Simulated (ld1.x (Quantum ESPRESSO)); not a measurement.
# Pseudopotential generation for Lr: PAW, LDA (PZ), scalar-relativistic.

The input file (ld1.x (Quantum ESPRESSO) 7.5):

```
&input
   title='Lr', zed=103., rel=1, dft='PZ', iswitch=3,
   config='[Rn] 5f14 6d0 7s2 7p1',
   nld=4, rlderiv=3.80, eminld=-7.0, emaxld=5.0, deld=0.02
 /
 &inputp
   pseudotype=3, lpaw=.true., tm=.true., lloc=-1, rcloc=3.25,
   nlcc=.true., new_core_ps=.true., rcore=0.40,
   which_augfun='PSQ', rmatch_augfun_nc=.true.,
   file_pseudopw='Lr.UPF', file_wfcaegen='ae.wfc', file_wfcncgen='nc.wfc', file_beta='beta', file_chi='chi', file_wfcusgen='us.wfc'
 /
8
6S  1  0   2.00   0.00  1.90  2.35  0.0
7S  2  0   2.00   0.00  1.90  2.35  0.0
6P  2  1   6.00   0.00  1.95  2.20  0.0
7P  3  1   1.00   0.00  1.95  2.20  0.0
6D  3  2   0.00   0.00  3.25  3.50  0.0
6D  3  2   0.00   0.55  3.25  3.50  0.0
5F  4  3  14.00   0.00  0.80  0.85  0.0
5F  4  3   0.00   0.05  0.80  0.85  0.0
 &test
   configts(1)='5f14 6s2 6p6 6d0 7s2 7p1'
 /
```

Command:

```bash
ld1.x < Lr.in > Lr.out
```

The program printed (shortened: banner, matrices, multipoles, cross overlaps and the repeated all-electron block are left out):

```
Program LD1 v.7.5
     --------------------------- All-electron run ----------------------------

     Lr
     scalar relativistic calculation

     atomic number is103.00
     dft =PZ   lsd =0 sic =0 latt =0  beta=0.20 tr2=1.0E-14
     Exchange-correlation= PZ
                           (   1   1   0   0   0   0   0)
     mesh =1301 r(mesh) = 101.01520 a.u. xmin = -7.00 dx = 0.01250
     1 Ry =  13.60569312 eV, c = 137.03599908

     n l     nl                  e(Ry)          e(Ha)          e(eV)
     1 0     1S 1( 2.00)    -11336.4937     -5668.2468   -154240.8542
     2 0     2S 1( 2.00)     -2218.2988     -1109.1494    -30181.4925
     2 1     2P 1( 6.00)     -1751.0757      -875.5379    -23824.5992
     3 0     3S 1( 2.00)      -579.4719      -289.7359     -7884.1163
     3 1     3P 1( 6.00)      -453.2110      -226.6055     -6166.2499
     4 0     4S 1( 2.00)      -157.0049       -78.5025     -2136.1611
     4 1     4P 1( 6.00)      -116.0512       -58.0256     -1578.9570
     3 2     3D 1(10.00)      -363.7823      -181.8911     -4949.5097
     5 0     5S 1( 2.00)       -36.9385       -18.4692      -502.5737
     5 1     5P 1( 6.00)       -23.6535       -11.8267      -321.8217
     4 2     4D 1(10.00)       -81.9914       -40.9957     -1115.5503
     6 0     6S 1( 2.00)        -5.4381        -2.7191       -73.9896
     5 2     5D 1(10.00)       -11.8021        -5.9011      -160.5759
     4 3     4F 1(14.00)       -48.1917       -24.0959      -655.6818
     6 1     6P 1( 6.00)        -2.3969        -1.1985       -32.6115
     5 3     5F 1(14.00)        -1.0632        -0.5316       -14.4655
     6 2     6D 1( 0.00)        -0.2361        -0.1180        -3.2118
     7 0     7S 1( 2.00)        -0.5009        -0.2504        -6.8146
     7 1     7P 1( 1.00)        -0.1465        -0.0732        -1.9928

     final scf error:  9.9E-15 reached in  30 iterations

     Etot =  -75062.300750 Ry,  -37531.150375 Ha,-1021274.629109 eV

     Ekin =   94017.392520 Ry,   47008.696260 Ha, 1279171.790847 eV
     Encl = -195371.142166 Ry,  -97685.571083 Ha,-2658159.805400 eV
     Eh   =   27421.254658 Ry,   13710.627329 Ha,  373085.175924 eV
     Exc  =   -1129.805761 Ry,    -564.902881 Ha,  -15371.790479 eV

     normalization and overlap integrals

     s(1S/1S) =  1.000000  <r> =   0.0114  <r2> =    0.0002  r(max) =   0.0064
     s(2S/2S) =  1.000000  <r> =   0.0478  <r2> =    0.0027  r(max) =   0.0399
     s(2P/2P) =  1.000000  <r> =   0.0463  <r2> =    0.0026  r(max) =   0.0356
     s(3S/3S) =  1.000000  <r> =   0.1239  <r2> =    0.0176  r(max) =   0.1139
     s(3P/3P) =  1.000000  <r> =   0.1312  <r2> =    0.0200  r(max) =   0.1213
     s(4S/4S) =  1.000000  <r> =   0.2655  <r2> =    0.0795  r(max) =   0.2535
     s(4P/4P) =  1.000000  <r> =   0.2919  <r2> =    0.0967  r(max) =   0.2767
     s(3D/3D) =  1.000000  <r> =   0.1202  <r2> =    0.0169  r(max) =   0.0993
     s(5S/5S) =  1.000000  <r> =   0.5339  <r2> =    0.3187  r(max) =   0.5106
     s(5P/5P) =  1.000000  <r> =   0.6102  <r2> =    0.4180  r(max) =   0.5786
     s(4D/4D) =  1.000000  <r> =   0.3014  <r2> =    0.1044  r(max) =   0.2802
     s(6S/6S) =  1.000000  <r> =   1.1693  <r2> =    1.5286  r(max) =   1.0674
     s(5D/5D) =  1.000000  <r> =   0.7020  <r2> =    0.5597  r(max) =   0.6394
     s(4F/4F) =  1.000000  <r> =   0.2898  <r2> =    0.0973  r(max) =   0.2382
     s(6P/6P) =  1.000000  <r> =   1.5040  <r2> =    2.5537  r(max) =   1.3202
     s(5F/5F) =  1.000000  <r> =   0.9912  <r2> =    1.1996  r(max) =   0.7617
     s(6D/6D) =  1.000000  <r> =   2.8412  <r2> =    9.8433  r(max) =   2.0193
     s(7S/7S) =  1.000000  <r> =   3.2900  <r2> =   12.2641  r(max) =   2.7948
     s(7P/7P) =  1.000000  <r> =   5.1780  <r2> =   30.8162  r(max) =   4.2218

     ------------------------ End of All-electron run ------------------------

     --------------------- Generating PAW atomic setup --------------------

      Generating local potential from pseudized AE potential:
      Matching radius rcloc =   3.2500

      Local pseudo, rcloc= 3.288 Estimated cut-off energy=     2.25 Ry

      Computing core charge for nlcc:

       r > 0.40 : true rho core
      Core charge pseudized with two Bessel functions
      Integrated core pseudo-charge :  59.68
      Wfc-us  6S rcutus= 2.376  Estimated cut-off energy=    10.48 Ry
      Wfc-us  7S rcutus= 2.376  Estimated cut-off energy=    21.25 Ry
      Wfc-us  6P rcutus= 2.204  Estimated cut-off energy=    17.43 Ry
      Wfc-us  7P rcutus= 2.204  Estimated cut-off energy=    31.39 Ry
      Wfc-us  6D rcutus= 3.457  Estimated cut-off energy=     9.71 Ry
      Wfc-us  6D rcutus= 3.457  Estimated cut-off energy=    17.22 Ry
      Wfc-us  5F rcutus= 0.852  Estimated cut-off energy=   211.95 Ry
      Wfc-us  5F rcutus= 0.852  Estimated cut-off energy=   214.42 Ry

     Required augmentation: PSQ   radius:    3.500000

     Q pseudized with Bessel functions
     Expected ecutrho=     930.4706 due to l1=  3   l2=  3

     Estimated PAW energy =-1526.624867 Ryd

     ------------------- End of pseudopotential generation -------------------

     Computing logarithmic derivative in   3.79635
     Computing logarithmic derivative in   3.79635
     Computing the partial wave expansion
     R is outside the sphere for l=    0 j= 0.00
     R is outside the sphere for l=    0 j= 0.00
     R is outside the sphere for l=    1 j= 0.00
     R is outside the sphere for l=    1 j= 0.00
     R is outside the sphere for l=    2 j= 0.00
     R is outside the sphere for l=    2 j= 0.00
     R is outside the sphere for l=    3 j= 0.00
     R is outside the sphere for l=    3 j= 0.00

     ---------------------- Testing the pseudopotential ----------------------

     Lr
     scalar relativistic calculation

     atomic number is103.00   valence charge is 25.00
     dft = SLA  PZ   NOGX NOGC   lsd =0 sic =0 latt =0  beta=0.20 tr2=1.0E-14
     mesh =1301 r(mesh) = 101.01520 xmin = -7.00 dx = 0.01250

     n l     nl             e AE (Ry)        e PS (Ry)    De AE-PS (Ry)
     4 3     5F   1(14.00)       -1.06319       -1.06311       -0.00008
     1 0     6S   1( 2.00)       -5.43813       -5.43806       -0.00007
     2 1     6P   1( 6.00)       -2.39690       -2.39685       -0.00005
     3 2     6D   1( 0.00)       -0.23607       -0.23604       -0.00002
     2 0     7S   1( 2.00)       -0.50086       -0.50085       -0.00001
     3 1     7P   1( 1.00)       -0.14647       -0.14646       -0.00000

     eps = 2.2E-15  iter =  6

     Etot =  -75062.300750 Ry,  -37531.150375 Ha,-1021274.629109 eV
     Etotps = -1526.624867 Ry,    -763.312434 Ha,  -20770.789459 eV

     Ekin =     880.878040 Ry,     440.439020 Ha,   11984.956290 eV
     Encl =   -1703.787323 Ry,    -851.893661 Ha,  -23181.207463 eV
     Ehrt =     426.090402 Ry,     213.045201 Ha,    5797.255254 eV
     Ecxc =   -1129.805986 Ry,    -564.902993 Ha,  -15371.793540 eV
     (Ecc =    -421.558999 Ry,    -210.779500 Ha,   -5735.602377 eV)

     ---------------------- End of pseudopotential test ----------------------
```

Generation and configuration tests took about 1.4 s on one core of a shared server CPU.

Transferability test of the new file with ld1.x, input:

```
&input
   title='Lr', zed=103., rel=1, dft='PZ', iswitch=2,
   config='[Rn] 5f14 6d0 7s2 7p1'
 /
 &test
   file_pseudo='Lr.UPF', nconf=10,
   configts(1)='5f14 6s2 6p6 6d0 7s2 7p1',
   configts(2)='5f14 6s2 6p6 6d0 7s2 7p0',
   configts(3)='5f14 6s2 6p6 6d0 7s1 7p0',
   configts(4)='5f14 6s2 6p6 6d0 7s0 7p0',
   configts(5)='5f13 6s2 6p6 6d1 7s2 7p1',
   configts(6)='5f14 6s2 6p6 6d1 7s1 7p1',
   configts(7)='5f13 6s2 6p6 6d1 7s2 7p0',
   configts(8)='5f14 6s2 6p6 6d0 7s0 7p3',
   configts(9)='5f14 6s2 6p6 6d0 7s2 7p1', lsdts(9)=1,
   configts(10)='5f14 6s2 6p6 6d0 7s1 7p0', lsdts(10)=1
 /
```

```bash
ld1.x < Lr.test.in > Lr.test.out
```

Pseudopotential blocks of its output, shortened (energy terms left out):

```
     ---------------------- Testing the pseudopotential ----------------------

     n l     nl             e AE (Ry)        e PS (Ry)    De AE-PS (Ry)
     4 3     5F   1(14.00)       -1.06319       -1.06311       -0.00008
     1 0     6S   1( 2.00)       -5.43813       -5.43806       -0.00007
     2 1     6P   1( 6.00)       -2.39690       -2.39685       -0.00005
     3 2     6D   1( 0.00)       -0.23607       -0.23604       -0.00002
     2 0     7S   1( 2.00)       -0.50086       -0.50085       -0.00001
     3 1     7P   1( 1.00)       -0.14647       -0.14646       -0.00000

     eps = 4.0E-15  iter =  6

     Etot =  -75062.300751 Ry,  -37531.150376 Ha,-1021274.629125 eV
     Etotps = -1526.624867 Ry,    -763.312433 Ha,  -20770.789450 eV

     ---------------------- End of pseudopotential test ----------------------
```

The test run then stopped with an error in new_paw_hamiltonian: “negative rho”.
